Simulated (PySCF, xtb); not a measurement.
In(F)2(Cl)(SH2) (ClF2H2InS), SMILES S.[F][In]([F])[Cl] (of its parts, which are bonded in the computed structure), neutral, multiplicity 1.

GFN2-xTB in xtb 6.7.1 at its own geometry gives an orbital gap of 3.30 eV and a dipole moment of 3.68 D.

Geometry: PBE0-D3(BJ)/def2-SVP. The structure was generated by enumeration; whether it is a known compound was not checked. The def2 effective core potentials stand for the cores of In; spin–orbit coupling is left out.

**Question.** What does ωB97X/def2-TZVP in PySCF give? (The exact figures need the calculation; the answer reports its results.)

**Answer.** gap 11.42 eV (levels -11.70 and -0.29 eV), dipole 3.63 D.
